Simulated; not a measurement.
Reactions of `C[SiH2][SiH](C)Cl`.

Isolated molecules relaxed with PBE0-D4/def2-TZVP; ΔE leaves out vibrations. CCSD(T)/CBS adds triple-zeta CCSD(T) − MP2 to the extrapolated MP2 energy (def2 sets, frozen cores). This one scheme is used for every species, atoms too. Functionals use def2-TZVPP. B3LYP here is the variant with VWN-RPA as its local correlation; programs differ in this. Open shells (•) are unrestricted, without spin–orbit coupling. Spin–orbit coupling would lower the free atoms: a little for C, Cl, Si. Elements past krypton have def2 core potentials. For Sn outer-core shells are correlated without core-valence functions, so the limit isn't a true one: a few kJ/mol of doubt a bond, and 10 to 20 or more in all where bonds break to atoms. One conformer a species, not always the lowest. Close contacts that the SMILES don't draw, and that count in the energies: Al···Cl 2.52 Å in `C[SiH](Cl)[SiH2][AlH2]`; Cl···B 2.25 Å in `B[SiH2][SiH](C)Cl`.

```tsv
reaction	B3LYP-D4 (kcal/mol)	CCSD/CBS(def2) (kcal/mol)	PBE-D4 (kcal/mol)	CCSD(T)/CBS(def2) (kcal/mol)
`C[SiH2][SiH](C)Cl` + `[AlH3]` → `C[SiH](Cl)[SiH2][AlH2]` + CH₄	-11.3	-10.5	-16.2	-11.9
`C[SiH2][SiH](C)Cl` + `CBN` → `CBN[SiH2]C` + `C[SiH2]Cl`	-9.9	-11.5	-5.6	-11.0
`C[SiH2][SiH](C)Cl` + H₂S → `C[SiH](S)Cl` + `C[SiH3]`	-15.1	-15.8	-13.4	-15.7
`C[SiH2][SiH](C)Cl` + `PS` → `C[SiH2]SP` + `C[SiH2]Cl`	-14.8	-15.9	-12.9	-16.0
`C[SiH2][SiH](C)Cl` + `[NH2][SnH3]` → `C[SiH2][NH][SnH3]` + `C[SiH2]Cl`	-14.5	-16.6	-9.7	-16.0
`C[SiH2][SiH](C)Cl` → `C[SiH]Cl`• + `C[SiH2]`•	76.3	79.6	76.2	81.2
`C[SiH2][SiH](C)Cl` + H–F → `C[SiH](F)Cl` + `C[SiH3]`	-35.7	-36.2	-30.4	-35.0
`C[SiH2][SiH](C)Cl` + `O=C(O)C(F)(F)F` → `COC(=O)C(F)(F)F` + `C[SiH2][SiH2]Cl`	19.4	20.3	20.7	20.4
`C[SiH2][SiH](C)Cl` → 2 C• + Cl• + 9 H• + 2 Si•	1158.6	1149.2	1164.6	1161.3
`C[SiH2][SiH](C)Cl` + BH₃ → `B[SiH2][SiH](C)Cl` + CH₄	1.8	3.8	-5.0	1.8
```

Largest T1 diagnostic: 0.014, for `O=C(O)C(F)(F)F`.

Wall-clock times of runs on species here (2 to 15 atoms): PBE-D4/def2-TZVPP single point (23 runs), 0.2 to 6.5 s each on 2 to 4 threads, plus one NVIDIA H100 GPU for 2 of the runs; PBE0-D4/def2-TZVP vibrational analysis (19 runs), 1.2 s to 7.8 min each on 2 to 4 threads, plus one NVIDIA H100 GPU for one of the runs. They ran on various AMD EPYC, Arm Neoverse and Intel Xeon processors (where recorded). Some hosts and some GPUs were shared with other jobs. The program was a development build.
